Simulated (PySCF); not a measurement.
# A series of related molecules

Theory: TDA B3LYP/def2-SVP excited states, vertical, gas phase in PySCF. Geometry: GFN2-xTB.

Each molecule in one low-energy conformer.

Problem. How does the vertical S1–T1 gap change along this series?
- c1ccc2c(c1)ccc1ccc3ncccc3c12 (CH replaced by N)
- c1ccc2c(c1)ccc1ccc3cccnc3c12 (CH replaced by N)
- N#Cc1cccc2ccc3ccc4ccccc4c3c12 (H replaced by CN)
- FC(F)(F)c1cc2ccccc2c2c1ccc1ccccc12 (H replaced by CF3)

Solution. 
| molecule | S1 (eV) | S1 from | f(S1) | T1 (eV) | T1 from | S1 − T1 (eV) | S0–T1 spin-orbit coupling (cm⁻¹) | S1–T1 spin-orbit coupling (cm⁻¹) |
| --- | --- | --- | --- | --- | --- | --- | --- | --- |
| c1ccc2c(c1)ccc1ccc3ncccc3c12 | 3.70 | HOMO−1→LUMO / HOMO→LUMO+1 | 0.011 | 2.81 | HOMO→LUMO | 0.89 | 1.05 | 0.28 |
| c1ccc2c(c1)ccc1ccc3cccnc3c12 | 3.69 | HOMO→LUMO | 0.039 | 2.85 | HOMO→LUMO | 0.84 | 0.02 | 0.03 |
| N#Cc1cccc2ccc3ccc4ccccc4c3c12 | 3.50 | HOMO→LUMO | 0.022 | 2.66 | HOMO→LUMO | 0.84 | 0.41 | 0.23 |
| FC(F)(F)c1cc2ccccc2c2c1ccc1ccccc12 | 3.62 | HOMO→LUMO+1 / HOMO−1→LUMO | 0.012 | 2.77 | HOMO→LUMO | 0.85 | 0.33 | 0.29 |

The vertical S1–T1 gap is lowest for c1ccc2c(c1)ccc1ccc3cccnc3c12 and highest for c1ccc2c(c1)ccc1ccc3ncccc3c12.

Time and hardware: 4 timed runs behind this (inputs of 29 to 33 atoms) took 3 to 4.8 min of wall time each, on 1 to 2 threads of Arm Neoverse V1 or Arm Neoverse V2. The hosts were shared with other jobs, which can slow a run.
